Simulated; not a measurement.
Someone meant to run B3LYP/def2-SVP on C4H3S, charge -1, singlet, geometry from GFN2-xTB (a gas-phase anion, which may not be bound at this level).

The input:
Input:
```yaml
crystal:
  periodic: [false, false, false]
  atoms:
    - {symbol: S, position_ang: [-0.00537468, -0.04815724, 1.21841919]}
    - {symbol: C, position_ang: [0.01986202, 1.30772605, -0.16320033]}
    - {symbol: C, position_ang: [-0.01696070, -1.17565525, -0.08708173]}
    - {symbol: C, position_ang: [0.01720962, 0.81295480, -1.37105401]}
    - {symbol: C, position_ang: [-0.00405720, -0.62093181, -1.32562868]}
    - {symbol: H, position_ang: [0.03299419, 2.30566269, 0.24093354]}
    - {symbol: H, position_ang: [-0.03341327, -2.22952851, 0.16092592]}
    - {symbol: H, position_ang: [-0.00990838, -1.25018105, -2.21477794]}
basis:
  gaussian:
    orbitals: def2-SVP
hamiltonian:
  xc: b3lyp
total_charge: -1.5
```

Output, abridged:

```
Error: invalid value for `total_charge`: a molecule in open space takes a whole number
```

Problem. Diagnose this run.

Solution. The charge isn't a whole number. The program stops before any SCF cycle: `Error: invalid value for 'total_charge': a molecule in open space takes a whole number`. Mend: a whole number.
```diff
   xc: b3lyp
-total_charge: -1.5
+total_charge: -1
```
The mended run converges to -552.12632 Eh.
